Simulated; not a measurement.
Results of a calculation; reference values are marked as such.
Am, configuration [Hg] 5f7 6p5.5 7s2 6d0.5 (fractional occupations, a model configuration). Level of theory: scalar-relativistic Kohn-Sham, MS2 meta-GGA, spin-polarised, spherical densities, finite nucleus; open shells are filled with parallel spins first (spin-orbit coupling, left out, can overturn this in heavy ions); meta-GGA in the generalised Kohn-Sham scheme; Fermi nuclear charge, rms radius 5.9048 fm (a radial shooting solver on a logarithmic mesh with Libxc functionals).

Radial electron density D(r) = 4 pi r^2 rho(r):

r (bohr),D(r) (e/bohr),spin D(r)
0.001438,40.66,0.000178
0.001702,49.27,0.000216
0.002013,59.12,0.000262
0.002381,70.15,0.000315
0.002817,82.14,0.000379
0.003332,94.71,0.000457
0.003941,107.2,0.000556
0.004662,118.9,0.000688
0.005471,128.3,0.000864
0.006472,135.3,0.00113
0.007656,138.6,0.00154
0.009057,137.7,0.00216
0.01071,133.3,0.00309
0.01267,127.1,0.00440
0.01499,122.1,0.00614
0.01774,122.0,0.00823
0.02098,129.6,0.0103
0.02462,144.5,0.0117
0.02912,164.6,0.0117
0.03445,182.1,0.00935
0.04075,188.6,0.00485
0.04821,180.5,0.000971
0.05703,163.2,0.00459
0.06746,150.1,0.0274
0.0798,153.2,0.0854
0.0944,170.2,0.197
0.1108,182.4,0.373
0.131,172.7,0.644
0.155,142.3,0.998
0.1834,116.8,1.36
0.2169,116.7,1.56
0.2566,130.8,1.40
0.3035,129.5,0.844
0.3591,102.0,0.191
0.4248,67.88,0.0194
0.4985,49.12,0.706
0.5897,44.10,2.29
0.6975,41.23,4.20
0.8251,33.55,5.71
0.9761,24.31,6.30
1.155,17.53,5.93
1.366,13.13,4.86
1.616,9.517,3.49
1.911,6.204,2.23
2.243,3.732,1.34
2.653,2.123,0.744
3.139,1.311,0.400
3.713,0.8982,0.199
4.392,0.6096,0.0775
5.195,0.3602,0.0168
6.146,0.1720,-0.00301
7.27,0.06424,-0.00437
8.6,0.01834,-0.00194
10.09,0.004217,-0.000519
11.94,0.0006571,-0.0000704

D(r) has 4 maxima, at r = 0.00803, 0.0404, 0.113, 0.278 bohr, and minima at 0.0164, 0.0713, 0.199 bohr, inside which lie 1.83, 10.80, 30.13 electrons.

The calculation behind this needed 0.57 s (wall time) on one thread (processor not recorded).
